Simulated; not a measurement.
**Energy profile**

The step: CH₅AlO ([CH3][AlH][OH]) + H₂O → CH₅AlO₂ ([CH3][Al]([OH])[OH]) + H₂; bonds formed: H2–H5; dative contacts that become bonds: Al1–O6; bonds broken: Al1–H2, H5–O6 (atoms numbered as in the saddle structure below).

```json
{"atom": "Al1", "x (Å)": "-0.1998", "y (Å)": "0.0221", "z (Å)": "-0.2398"}
{"atom": "H2", "x (Å)": "0.6547", "y (Å)": "0.7927", "z (Å)": "-1.5940"}
{"atom": "C3", "x (Å)": "0.9753", "y (Å)": "-1.0161", "z (Å)": "0.9026"}
{"atom": "O4", "x (Å)": "-1.7598", "y (Å)": "-0.4552", "z (Å)": "-0.7384"}
{"atom": "H5", "x (Å)": "0.2521", "y (Å)": "1.5943", "z (Å)": "-0.9871"}
{"atom": "O6", "x (Å)": "-0.3139", "y (Å)": "1.8546", "z (Å)": "0.0531"}
{"atom": "H7", "x (Å)": "1.8914", "y (Å)": "-0.4667", "z (Å)": "1.1366"}
{"atom": "H8", "x (Å)": "0.4897", "y (Å)": "-1.2668", "z (Å)": "1.8510"}
{"atom": "H9", "x (Å)": "1.2712", "y (Å)": "-1.9584", "z (Å)": "0.4317"}
{"atom": "H10", "x (Å)": "-2.0831", "y (Å)": "-1.3527", "z (Å)": "-0.7159"}
{"atom": "H11", "x (Å)": "-1.1778", "y (Å)": "2.2522", "z (Å)": "-0.0999"}
```

Electronic energies by CCSD(T) at an estimated basis limit (MP2 extrapolated from triple and quadruple zeta, plus CCSD(T) − MP2 in triple zeta), on PBE0-D4/def2-TZVP structures; CH7AlO2, closed shell; no counterpoise correction. Program: an electronic-structure code. Basis: def2-TZVPP and def2-QZVPP. Cores are frozen in the correlated methods. Extrapolation: Hartree–Fock as exp(−7.88 √X), correlation as X^−2.97.

Question: Give the profile in eV, counted from the separated reactants. (To be estimated.)

Answer: The calculation gives:
```tsv
point	eV
separated: CH5AlO (linked as [CH3][AlH][OH]; Al1, H2, C3, O4, H7, H8, H9, H10; singlet) + H2O (H5, O6, H11; singlet)	0.000
start structure	-0.865
saddle	-0.149
end structure	-1.324
separated: CH5AlO2 (linked as [CH3][Al]([OH])[OH]; Al1, C3, O4, O6, H7, H8, H9, H10, H11; singlet) + H2 (H2, H5; singlet)	-1.272
```
The saddle lies below the separated reactants: the barrier is submerged.

The T1 diagnostic stays at or below 0.012.

The step is the kind of ligand exchange by which a precursor binds to a hydroxyl group, or is hydrolysed, in atomic layer deposition of oxides.

For scale, one of the runs: CCSD(T)/def2-TZVPP, 233 basis functions, launched by `dft run in.yaml --threads 4 --pin off --events-out ev --progress --plain --max-ram 9574MiB`. The run took 89 s on 4 CPU threads of an Arm Neoverse V1 (shared host), with 4.2 GiB of host memory at its peak.
